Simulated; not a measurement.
Results at the PBE0-D4/def2-TZVP geometry: size of the dipole moment (PBE/def2-TZVPP) 3.10 D; HOMO–LUMO gap (PBE0/def2-TZVPP) 8.20 eV; HOMO–LUMO gap (PBE/def2-TZVPP) 5.92 eV.

Each molecule was computed in one conformer, which needn't be the lowest.

Which molecule gave them?
A. `CS[Si](Cl)(Cl)SC`
B. `CO[SiH](N)F`
C. `F[Si]([SiH3])([SiH3])Cl`
D. `CC(C)(C)N[Si](F)(F)F`

D. The others give `CO[SiH](N)F`: 0.88, 8.91, 6.56; `CS[Si](Cl)(Cl)SC`: 2.10, 7.08, 4.91; `F[Si]([SiH3])([SiH3])Cl`: 1.43, 6.80, 4.86.

Wall-clock times of runs on species here: PBE0-D4/def2-TZVP vibrational analysis (3 runs), 77 s to 1.9 min each. They ran on 2 to 4 threads of AMD EPYC 7R13 or AMD EPYC 9R45 (where recorded), plus one NVIDIA H100 GPU for one of the runs. Some shared hosts and GPUs; development build.
